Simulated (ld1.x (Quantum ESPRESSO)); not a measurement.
**PBE ultrasoft dataset for Ti (Z = 22), scalar-relativistic all-electron reference.**

titanium, ultrasoft, made with ld1.x (Quantum ESPRESSO) 7.5 (PBE, scalar-relativistic). Core [Ar], reference 3d2 4s0 4p0 (charge +2). Waves: 4s (bound, empty): rcut 1.65, rcutus 2.25 bohr; 4s channel at -0.3 Ry: rcut 1.65, rcutus 2.25 bohr; 4p (bound, empty): rcut 2.05, rcutus 2.40 bohr; 4p channel at 0.2 Ry: rcut 2.05, rcutus 2.40 bohr; 3d (bound): rcut 1.05, rcutus 1.40 bohr; 3d channel at 0.8 Ry: rcut 1.05, rcutus 1.40 bohr. Local part: all-electron potential smoothed inside 2.15 bohr (lloc = -1). Core correction: none. Augmentation charge: PSQ, inside the norm-conserving radii.

Problem. Does this generation succeed?

Solution. No. ld1.x (Quantum ESPRESSO) 7.5 stopped with "chargeps: negative rho": the spherical valence density built from the smooth waves and the augmentation charge turned negative at some radius.

Run time: the calculation behind this lasted 0.12 s of wall time on one thread (processor not recorded).
